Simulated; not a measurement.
Values are calculated unless marked as measured or tabulated.
Species: W IV. Configuration: [Xe] 4f14 5d3 (the NIST ground configuration). Code: a radial shooting solver on a logarithmic mesh with Libxc functionals. Model: Dirac Kohn-Sham, PBE, spin-unpolarised, spherical densities, finite nucleus; open shells are shared between the two j in proportion to 2j + 1; Fermi nuclear charge, rms radius 5.3658 fm.

X-ray form factor f0, the Fourier transform of the density (f0(0) = 71):

sin(theta)/lambda (1/angstrom),f0 (electrons)
0.05,70.348
0.1,68.511
0.15,65.789
0.2,62.539
0.25,59.072
0.3,55.611
0.4,49.170
0.5,43.616
0.6,38.893
0.8,31.314
1,25.603
1.25,20.633
1.5,17.502
2,13.867

Cost: the calculation behind this took 0.18 s of wall time on one thread of Arm Neoverse V1. The host was shared with other jobs, which can slow a run.
